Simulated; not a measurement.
Species: tin monoxide triplet, SnO, charge 0, multiplicity 3. 
Structure (B3LYP-D3(BJ)/def2-TZVP minimum search):
SMILES: [O]=[Sn]
```xyz
2

Sn     0.0000     0.0000    -0.2845
O      0.0000     0.0000     1.7784
```
Charge 0, spin multiplicity 3.

Quantity: vertical singlet-triplet gap (E(singlet) - E(triplet); the singlet is one closed-shell determinant, which may describe it poorly; each state is the SCF solution reached for its spin; for the singlet the Hartree-Fock reference is unstable and T1 is 0.060), in kJ/mol. Frozen core in correlated methods unless marked; unrestricted references for open shells; no spin-orbit coupling. The frozen core is the preceding noble-gas configuration, with the filled d and f shells of earlier blocks. Past Kr the def2 sets carry scalar-relativistic core potentials. Basis-set limits of correlation are two-point, X^-3; Hartree-Fock from the larger set.

CCSD(T)/CBS(def2-TZVPPD,def2-QZVPPD) gives -200.0 kJ/mol.

Another calculation gave -86.8 kJ/mol. Which level was it?
(A) BHLYP/def2-TZVPD
(B) B2PLYP/def2-TZVPD
(C) B3LYP/def2-TZVPD
(D) SVWN5/def2-TZVPD

A, BHLYP/def2-TZVPD. The others give -164.0 (B3LYP), -239.9 (SVWN5), -216.0 (B2PLYP) kJ/mol.
